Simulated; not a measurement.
Q: Method: scalar-relativistic Kohn-Sham, BLYP, spin-polarised, spherical densities, point nucleus; open shells are filled with parallel spins first (spin-orbit coupling, left out, can overturn this in heavy ions); computed with a radial shooting solver on a logarithmic mesh with Libxc functionals. Each species is in its NIST ground configuration. Rank Pa+, Es+, Np+, No+, Am+, Lr+, U+, Pu+, Md+, Cf+, Th+, Bk+, Cm+, Fm+, Ac+ by radius at which the density is 0.001 e/bohr^3 (bohr), largest first.

A: Ac+ 5.14, Th+ 5.10, Pa+ 5.03, U+ 4.98, Cm+ 4.81, Np+ 4.72, Pu+ 4.55, Lr+ 4.55, Am+ 4.50, Bk+ 4.44, Cf+ 4.41, Es+ 4.37, Fm+ 4.34, Md+ 4.31, No+ 4.28.

Cost: 30 timed runs behind this took 0.38 to 0.44 s of wall time each (median 0.42 s), on one thread (processor not recorded).
